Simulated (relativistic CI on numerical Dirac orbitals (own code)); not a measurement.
**Electric-dipole lines of Bk24+**

Calculated at this level of theory: Dirac-Coulomb-Breit CI, KLI orbitals optimised for each configuration, model QED (radiative potential, 1s self-energy scaled to tabulated hydrogen-like ionisation energies), unscaled Slater integrals (own radial code, finite nucleus).

Configurations in the expansion (outside the closed core [Kr] 4d10 4f14): 5s2.5p6.5d5, 5s2.5p6.5d4.5f, 5s2.5p5.5d6, 5s2.5p6.5d4.6p, 5s2.5p6.5d3.5f.6s, 5s2.5p6.5d3.6s.6p, 5s2.5p6.5d3.6s2, 5s2.5p6.5d2.5f.6s2, 5s2.5p6.5d2.6s2.6p, 5p6.5d7, 5p5.5d8. Double excitations out of closed p, d and f shells are left out; levels of such configurations are missing from the list, as are those of other unlisted configurations, and high levels can miss mixing partners.

| λ vac (nm) | Lower | Upper | A (s⁻¹) | log gf | S velocity/length |
| --- | --- | --- | --- | --- | --- |
| 8.0851 | 5s2.5p6.5d5 4G_7/2 [3] | 5s2.5p6.5d4.5f 2G°_9/2 [189] | 2.06e+10 | -0.69 | 0.64 |
| 8.2779 | 5s2.5p6.5d5 6S_5/2 [2] | 5s2.5p6.5d4.5f 4G°_7/2 [142] | 2.27e+10 | -0.73 | 0.64 |
| 8.3116 | 5s2.5p6.5d5 6S_5/2 [2] | 5s2.5p5.5d6 2F°_7/2 [138] | 2.89e+10 | -0.62 | 0.64 |
| 8.3631 | 5s2.5p6.5d5 6S_5/2 [2] | 5s2.5p6.5d4.5f 4D°_7/2 [129] | 5.47e+10 | -0.34 | 0.64 |
| 8.4162 | 5s2.5p6.5d5 2H_11/2 [5] | 5s2.5p6.5d4.5f 4I°_11/2 [149] | 2.09e+10 | -0.57 | 0.57 |
| 8.4788 | 5s2.5p6.5d5 4P_1/2 [8] | 5s2.5p5.5d6 2D°_3/2 [158] | 6.20e+10 | -0.57 | 0.61 |
| 8.4819 | 5s2.5p6.5d5 4G_9/2 [6] | 5s2.5p6.5d4.5f 4I°_11/2 [149] | 5.12e+10 | -0.18 | 0.63 |
| 8.5052 | 5s2.5p6.5d5 6S_5/2 [2] | 5s2.5p6.5d4.5f 4P°_5/2 [115] | 4.57e+10 | -0.53 | 0.58 |
| 8.5132 | 5s2.5p6.5d5 2H_11/2 [5] | 5s2.5p6.5d4.5f 4I°_9/2 [141] | 4.25e+10 | -0.34 | 0.60 |
| 8.5296 | 5s2.5p6.5d5 4D_3/2 [4] | 5s2.5p6.5d4.5f 2P°_3/2 [136] | 5.39e+10 | -0.63 | 0.62 |
| 8.5537 | 5s2.5p6.5d5 4G_7/2 [3] | 5s2.5p6.5d4.5f 4D°_7/2 [129] | 3.30e+10 | -0.54 | 0.60 |
| 8.5781 | 5s2.5p6.5d5 2H_11/2 [5] | 5s2.5p6.5d4.5f 4L°_13/2 [133] | 8.60e+10 | 0.12 | 0.62 |
| 8.6188 | 5s2.5p6.5d5 4D_5/2 [7] | 5s2.5p6.5d4.5f 4G°_7/2 [142] | 4.99e+10 | -0.35 | 0.62 |
| 8.6228 | 5s2.5p6.5d5 2F_7/2 [9] | 5s2.5p6.5d4.5f 4H°_7/2 [148] | 3.14e+10 | -0.55 | 0.62 |
| 8.6435 | 5s2.5p6.5d5 6S_5/2 [11] | 5s2.5p6.5d4.5f 4D°_3/2 [198] | 8.16e+10 | -0.44 | 0.56 |
| 8.6603 | 5s2.5p6.5d5 4P_5/2 [1] | 5s2.5p6.5d4.5f 4G°_7/2 [58] | 6.90e+10 | -0.21 | 0.61 |
| 8.6794 | 5s2.5p6.5d5 2F_7/2 [9] | 5s2.5p6.5d4.5f 4P°_5/2 [144] | 4.13e+10 | -0.55 | 0.57 |
| 8.6872 | 5s2.5p6.5d5 2H_11/2 [5] | 5s2.5p6.5d4.5f 4H°_11/2 [119] | 5.54e+10 | -0.12 | 0.57 |
| 8.7025 | 5s2.5p6.5d5 4G_7/2 [3] | 5s2.5p6.5d4.5f 4P°_5/2 [115] | 4.22e+10 | -0.54 | 0.54 |
| 8.7496 | 5s2.5p6.5d5 4G_9/2 [6] | 5s2.5p6.5d4.5f 4G°_9/2 [120] | 2.09e+10 | -0.62 | 0.59 |
| 8.8280 | 5s2.5p6.5d5 2H_11/2 [5] | 5s2.5p6.5d4.5f 4I°_9/2 [105] | 4.28e+10 | -0.30 | 0.54 |
| 8.8397 | 5s2.5p6.5d5 4G_9/2 [6] | 5s2.5p6.5d4.5f 6D°_7/2 [113] | 7.59e+10 | -0.15 | 0.53 |
| 8.9186 | 5s2.5p6.5d5 2I_13/2 [16] | 5s2.5p6.5d4.5f 2I°_11/2 [197] | 2.76e+10 | -0.40 | 0.51 |
| 8.9472 | 5s2.5p6.5d5 4G_7/2 [3] | 5s2.5p5.5d6 4P°_5/2 [93] | 6.30e+10 | -0.34 | 0.51 |
| 8.9570 | 5s2.5p6.5d5 4P_5/2 [1] | 5s2.5p6.5d4.5f 4G°_5/2 [48] | 4.52e+10 | -0.49 | 0.52 |
| 8.9674 | 5s2.5p6.5d5 2H_11/2 [5] | 5s2.5p6.5d4.5f 4F°_9/2 [95] | 5.06e+10 | -0.22 | 0.53 |
| 8.9674 | 5s2.5p6.5d5 4G_9/2 [6] | 5s2.5p6.5d4.5f 4H°_7/2 [101] | 3.65e+10 | -0.45 | 0.53 |
| 9.0649 | 5s2.5p6.5d5 2H_11/2 [5] | 5s2.5p6.5d4.5f 4K°_11/2 [88] | 2.47e+10 | -0.44 | 0.47 |
| 9.1147 | 5s2.5p6.5d5 4P_5/2 [1] | 5s2.5p5.5d6 2P°_3/2 [46] | 2.92e+10 | -0.84 | 0.49 |
| 9.1245 | 5s2.5p6.5d5 6S_5/2 [2] | 5s2.5p5.5d6 6P°_3/2 [72] | 6.43e+10 | -0.49 | 0.51 |
| 9.1853 | 5s2.5p6.5d5 4P_5/2 [1] | 5s2.5p5.5d6 2P°_3/2 [45] | 7.84e+10 | -0.40 | 0.51 |
| 9.1885 | 5s2.5p6.5d5 2H_11/2 [5] | 5s2.5p5.5d6 2G°_9/2 [80] | 5.06e+10 | -0.19 | 0.51 |
| 9.2051 | 5s2.5p6.5d5 2I_13/2 [16] | 5s2.5p6.5d4.5f 2H°_11/2 [160] | 2.80e+10 | -0.37 | 0.51 |
| 9.2395 | 5s2.5p6.5d5 4G_9/2 [6] | 5s2.5p5.5d6 2F°_7/2 [83] | 2.19e+10 | -0.65 | 0.51 |
| 9.2490 | 5s2.5p6.5d5 4P_5/2 [1] | 5s2.5p5.5d6 4D°_7/2 [44] | 2.17e+10 | -0.65 | 0.41 |
| 9.2948 | 5s2.5p6.5d5 2F_7/2 [9] | 5s2.5p6.5d4.5f 2F°_5/2 [87] | 5.94e+10 | -0.34 | 0.49 |
| 9.3310 | 5s2.5p6.5d5 4P_5/2 [1] | 5s2.5p5.5d6 2D°_5/2 [43] | 5.85e+10 | -0.34 | 0.46 |
| 9.3669 | 5s2.5p6.5d5 2H_11/2 [5] | 5s2.5p5.5d6 2H°_11/2 [73] | 3.37e+10 | -0.27 | 0.45 |
| 9.4071 | 5s2.5p6.5d5 6S_5/2 [2] | 5s2.5p5.5d6 2F°_5/2 [57] | 4.40e+10 | -0.46 | 0.48 |
| 9.4185 | 5s2.5p6.5d5 4G_7/2 [3] | 5s2.5p5.5d6 2F°_7/2 [67] | 3.42e+10 | -0.44 | 0.46 |
| 9.4299 | 5s2.5p6.5d5 2I_11/2 [13] | 5s2.5p5.5d6 2I°_11/2 [132] | 3.02e+10 | -0.32 | 0.45 |
| 9.4769 | 5s2.5p6.5d5 2I_13/2 [16] | 5s2.5p5.5d6 2I°_13/2 [140] | 3.34e+10 | -0.20 | 0.46 |
| 9.7144 | 5s2.5p6.5d5 4P_5/2 [1] | 5s2.5p5.5d6 4D°_7/2 [40] | 1.22e+10 | -0.86 | 0.47 |
| 9.7229 | 5s2.5p6.5d5 4G_9/2 [6] | 5s2.5p5.5d6 4G°_11/2 [61] | 1.40e+10 | -0.62 | 0.44 |
| 9.7638 | 5s2.5p6.5d5 4G_7/2 [3] | 5s2.5p5.5d6 4H°_9/2 [54] | 1.40e+10 | -0.70 | 0.46 |

Terms are leading LS components. Brackets give the number of a level in order of energy, since labels repeat. The list gives strong lines, with weight on those to low levels, among the lowest 200 of 1569 levels, so that lines to higher ones, which can be the strongest, are missing. Levels whose partners in the same complex of configurations lie outside the list can be far off, and so can their lines. Rates are taken at the computed energies, electric ones in the length gauge. A velocity-to-length ratio far from 1 marks an uncertain rate.

At this charge energies of transitions that change n are usually good to better than 1 %, and those within a shell (Δn = 0) to a few per cent. Terms inside the open d or f shell come out 10 to 20 % too wide with unscaled integrals.

LS names give the leading component of a level, which can be under half, so a name can repeat, a term be missing and a line seem to break the LS rules.

Time and hardware: the calculation behind this needed 1 s (wall time) on one thread of Intel Xeon 6975P-C (Granite Rapids). The host was shared with other jobs, which can slow a run.
